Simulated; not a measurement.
Which is lower?

The two ends of one reaction step of CH11NOSi, closed shell (PBE0-D4/def2-TZVP).

A:

Si1  (-0.415, -1.025, -0.893)
H2  (-0.064, -0.445, 3.210)
H3  (-1.014, -1.816, -2.011)
H4  (0.015, -1.986, 0.156)
C5  (-1.652, 0.211, -0.266)
H6  (1.359, 0.962, 0.192)
N7  (1.037, -0.173, -1.369)
H8  (0.223, 0.048, 2.725)
O9  (1.302, 1.542, 0.974)
H10  (-2.550, -0.297, 0.094)
H11  (-1.225, 0.795, 0.551)
H12  (-1.955, 0.898, -1.061)
H13  (1.839, -0.749, -1.584)
H14  (0.932, 0.517, -2.102)
H15  (2.169, 1.518, 1.382)
(Å)

B:

```tsv
atom	x (Å)	y (Å)	z (Å)
Si1	-0.9470	-1.3789	0.4684
H2	-0.0218	-1.3753	1.6330
H3	-0.1382	-1.2235	-0.7739
H4	-1.5630	-2.7367	0.4021
C5	-2.2632	-0.0651	0.6003
H6	3.2519	0.3959	-1.3222
N7	2.2717	0.6281	-1.4227
H8	1.2841	1.2659	0.0587
O9	0.6530	1.5301	0.7593
H10	-2.9362	-0.1018	-0.2593
H11	-2.8606	-0.2054	1.5042
H12	-1.7823	0.9136	0.6392
H13	1.7785	-0.2226	-1.6684
H14	2.1885	1.2654	-2.2053
H15	1.0846	1.3105	1.5867
```

Basis: def2-TZVPP; cores frozen in the correlated methods. B3LYP uses VWN-RPA correlation.

Q: Which structure is lower at CCSD(T), and by how much? (Judge from chemistry; the value comes from the calculation.)

A: Computed: A, by 11.6 kJ/mol (electronic energy, against the other). By their contacts, A is a complex of CH₇NSi ([CH3][SiH2][NH2]) + H₂O + H₂ and B is a complex of CH₆Si ([CH3][SiH3]) + H₂O + NH₃.

All methods give the same order:

| method | E(B) − E(A) (kJ/mol) |
| --- | --- |
| SPW92 | 8.0 |
| PBE-D4 | 9.4 |
| BLYP-D4 | 13.7 |
| r2SCAN-D4 | 14.5 |
| B97M-V | 7.4 |
| PBE0-D4 | 9.0 |
| B3LYP-D4 | 12.2 |
| r2SCAN0-D4 | 13.0 |
| BHLYP-D4 | 11.2 |
| CAM-B3LYP-D4 | 11.3 |
| wB97X-V | 11.2 |
| wB97M-V | 12.7 |
| B2PLYP | 11.0 |
| PBE-QIDH | 11.6 |
| RPA on PBE | 10.1 |
| HF | 3.9 |
| MP2 | 18.3 |
| CCSD | 9.5 |
| CCSD(T) | 11.6 |

The T1 diagnostic stays at or below 0.010.

Labels in which every atom is bracketed show which atoms are joined, not bond orders.

For scale, one of the runs: CCSD(T)/def2-TZVPP, 289 basis functions, launched by `dft run in.yaml --threads 8 --pin off --events-out ev --progress --plain --max-ram 19148MiB`. The run took 2.4 min on 8 CPU threads of an Arm Neoverse V1 (shared host), with 9.1 GiB of host memory at its peak.
